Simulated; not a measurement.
Reaction (ligand exchange at the Si–O bond): `OB(Br)O[SiH3]` + `O=CO` → `O=CO[SiH3]` + `OB(O)Br`

Computed with an electronic-structure code on PBE0-D4/def2-TZVP structures; ΔE is electronic, products minus reactants. CBS: MP2 limit from def2 TZ/QZ plus the TZ coupled-cluster correction, frozen cores. This one scheme is used for every species. For Br outer-core shells are correlated without core-valence functions, which leaves a few kJ/mol of doubt a bond. Scalar relativity is left out up to krypton. One conformer a species, not always the lowest.

| species | CCSD(T)/CBS(def2) energy (Eh) |
| --- | --- |
| `OB(Br)O[SiH3]` | -3040.13124 |
| `O=CO` | -189.60296 |
| `O=CO[SiH3]` | -479.91321 |
| `OB(O)Br` | -2749.81643 |

Task: Work out ΔE.

Result: ΔE = (-479.91321) + (-2749.81643) − (-3040.13124) − (-189.60296) = 0.00456 Eh = +12.0 kJ/mol.

Largest T1 diagnostic among the species: 0.016.

At CCSD(T), def2-SVP lies −5.4 kJ/mol from the extrapolated value and def2-TZVPP −0.9 kJ/mol. Leaving LDA and LC-ωPBE aside and taking each functional with its dispersion term where it has one, the values, not all of them listed here, spread over 3.8 kJ/mol, from B2PLYP to BHLYP-D4.

Wall-clock times of runs on species here: PBE0-D4/def2-TZVP vibrational analysis (4 runs), 32 to 78 s each. They ran on 2 threads of various AMD EPYC and Arm Neoverse processors (where recorded), plus one NVIDIA H100 GPU for one of the runs. Some shared hosts and GPUs; development build.
